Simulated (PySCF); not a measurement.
Several molecules and their computed UV-vis stick spectra, shuffled. Level of theory: PySCF, TDDFT PBE0/def2-SVPD, vertical, gas phase, core orbitals frozen in the response. Geometries: PBE0-D3(BJ)/def2-SVP; one conformer of each isolated species. Triplets are in the Tamm–Dancoff approximation. Relativistic effects are left out although some hold elements past zinc.

A. `C=C([SiH2]/N=C\C)C1CC1`
B. `C[Si](C)(C(F)(F)F)C(F)(F)F`
C. `C#C[C@@H]1C[Si@@H](N)C[C@H]1C`
D. `[SiH3][N]([GeH3])C1CC1`

Lowest singlet levels (six at most, fewer where fewer were computed) with oscillator strengths:

1. 144 nm (f 0.011); 142 nm (f 0.026); 140 nm (f 0.086); 140 nm (f 0.000); 137 nm (f 0.115); 136 nm (f 0.002); T1 7.97 eV
2. 194 nm (f 0.023); 191 nm (f 0.001); 185 nm (f 0.009); 184 nm (f 0.002); 176 nm (f 0.012); 173 nm (f 0.015); T1 5.24 eV
3. 297 nm (f 0.000); 233 nm (f 0.010); 218 nm (f 0.003); 198 nm (f 0.154); 195 nm (f 0.069); 187 nm (f 0.042); T1 3.59 eV
4. 214 nm (f 0.005); 203 nm (f 0.027); 186 nm (f 0.002); 181 nm (f 0.008); 179 nm (f 0.005); 178 nm (f 0.014); T1 5.46 eV

Problem. Which spectrum belongs to which structure?

Solution. 1 = B, 2 = C, 3 = A, 4 = D.
- A: S1 at 4.17 eV, HOMO→LUMO (77%), HOMO-1→LUMO (21%); Löwdin shares by element: HOMO nitrogen 42%, carbon 19% or more, silicon 7% (atoms not listed hold the other 32%); LUMO carbon 44% or more, nitrogen 31%, silicon 8% (atoms not listed hold the other 18%); HOMO -6.82 and LUMO -0.64 eV.
- B: S1 at 8.58 eV, HOMO→LUMO (92%); Löwdin shares by element: HOMO carbon 28% or more, silicon 17%, fluorine 10% or more (atoms not listed hold the other 45%); LUMO carbon 26% or more, silicon 16%, hydrogen 6% or more (atoms not listed hold the other 51%); HOMO -9.46 and LUMO 0.18 eV.
- C: S1 at 6.38 eV, HOMO→LUMO (81%), HOMO-2→LUMO (11%); Löwdin shares by element: HOMO nitrogen 36%, carbon 24% or more, silicon 11% (atoms not listed hold the other 29%); LUMO hydrogen 30% or more, silicon 28%, nitrogen 14% (atoms not listed hold the other 28%); HOMO -7.25 and LUMO 0.43 eV.
- D: S1 at 5.79 eV, HOMO→LUMO (98%); Löwdin shares by element: HOMO nitrogen 50%, silicon 8%, carbon 8% or more, germanium 6% (atoms not listed hold the other 27%); LUMO germanium 27%, silicon 18%, nitrogen 9%, hydrogen 7% or more (atoms not listed hold the other 39%); HOMO -6.84 and LUMO 0.27 eV.

Run times: 4 timed runs behind this (TDDFT PBE0/def2-SVPD; inputs of 17 to 22 atoms) took 54 s to 7.8 min of wall time each, on 1 to 2 threads of Arm Neoverse V2 or Intel Xeon 6975P-C (where recorded). Some hosts were shared, so the times are rough.
